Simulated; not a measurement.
Values are calculated unless marked as measured or tabulated.
Species: Lr6+. Configuration: [Xe] 4f14 5d10 5f12 6s1 6p6 (not the ground configuration).

Code: a radial shooting solver on a logarithmic mesh with Libxc functionals. Model: scalar-relativistic Kohn-Sham, BLYP, spin-polarised, spherical densities, finite nucleus; open shells are filled with parallel spins first (spin-orbit coupling, left out, can overturn this in heavy ions); Fermi nuclear charge, rms radius 5.95 fm (estimated from 0.836 A^(1/3) + 0.57 fm).

Energy parts (hartree):
| part | energy |
|---|---|
| total | -37482.8009 |
| kinetic | 46595.6336 |
| electron-nucleus | -96909.2538 |
| Hartree | 13411.0985 |
| exchange-correlation | -580.2792 |

Orbitals (lengths in bohr, moments of r in powers of bohr; r(max) is where P^2 peaks):
orbital  occ.  eigenvalue (hartree)   <1/r>    r(max)
1s up       1             -5653.681   153.0  0.006493
1s down     1             -5653.676   153.0  0.006493
2s up       1             -1108.784   36.15   0.04015
2s down     1             -1108.782   36.15   0.04015
2p up       3             -878.9661   27.99   0.03566
2p down     3             -878.9633   27.99   0.03566
3s up       1             -291.9831   13.14    0.1147
3s down     1             -291.9672   13.14    0.1147
3p up       3             -229.7595   10.90    0.1206
3p down     3             -229.7427   10.90    0.1206
3d up       5             -184.9833   9.953   0.09920
3d down     5             -184.9694   9.953   0.09920
4s up       1             -81.33546   5.762    0.2543
4s down     1             -81.32336   5.762    0.2543
4p up       3             -61.11101   4.889    0.2777
4p down     3             -61.10008   4.889    0.2777
4d up       5             -44.04688   4.402    0.2801
4d down     5             -44.03463   4.402    0.2801
4f up       7             -27.13014   4.060    0.2384
4f down     7             -27.11321   4.061    0.2384
5s up       1             -21.41676   2.688    0.5141
5s down     1             -21.37182   2.690    0.5139
5p up       3             -14.85793   2.264    0.5785
5p down     3             -14.80260   2.267    0.5782
5d up       5              -8.90606   1.914    0.6419
5d down     5              -8.84114   1.917    0.6412
6s up       1              -5.48550   1.185     1.054
6s down     0              -5.41319   1.181     1.055
6p up       3              -3.80247  0.9476     1.259
6p down     3              -3.74790  0.9400     1.264
5f up       7              -3.42097   1.431    0.7511
5f down     5              -3.34971   1.431    0.7494

The highest occupied level is 5f down at -91.150 eV. The configuration is held as typed, so some empty levels lie below it. Summed over all electrons, <r^2> = 37.90 bohr^2, which gives a Langevin (diamagnetic) susceptibility term of -30 x 10^-6 cm^3/mol. The spin density at the nucleus is 5110 e/bohr^3 (1s 14, 2s 2, 3s -14, 4s 15, 5s -44, 6s 5137). The density falls to 0.001 e/bohr^3 at r = 2.88 bohr. Spin moment in Bohr magnetons: 3. The electron density at the nucleus is 1.782e+07 e/bohr^3 (large components only).

Cost: the run behind this took 0.48 s of wall time on one thread (processor not recorded).
